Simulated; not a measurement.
The gradient vanishes at this geometry of C5H10S.

```xyz
16

C     -2.2334     0.2823    -0.6461
C     -0.1080    -0.5771     0.5643
C     -0.9676    -0.5212    -0.6365
C      1.3889    -0.5255     0.4395
S     -0.9665    -2.1309     0.2012
C      1.8950     0.9069     0.3462
H     -2.0162     1.3266    -0.8935
H     -2.9386    -0.1007    -1.3862
H     -2.7164     0.2487     0.3320
H     -0.5106    -0.0702     1.4396
H     -0.4307    -0.5483    -1.5824
H      1.6854    -1.0974    -0.4446
H      1.8409    -1.0275     1.3000
H      1.6194     1.4832     1.2333
H      1.4755     1.4173    -0.5247
H      2.9831     0.9339     0.2578
```
Charge 0, spin multiplicity 1.

A frequency calculation with PBE0-D3(BJ)/def2-TZVP, restricted follows. What does it show?

Minimum. Harmonic wavenumbers (cm⁻¹): 97, 152, 206, 230, 302, 315, 360, 446, 642, 715, 778, 861, 959, 987, 1006, 1052, 1086, 1102, 1129, 1185, 1209, 1269, 1329, 1353, 1402, 1403, 1441, 1476, 1480, 1488, 1490, 1498, 3042, 3047, 3056, 3091, 3115, 3120, 3127, 3129, 3135, 3148. The finite-difference Hessian keeps the D3 coordination weights fixed. Another start of this set ends 1.66 kcal/mol lower at this level (C[C@@H]1SC1(C)C; C1).
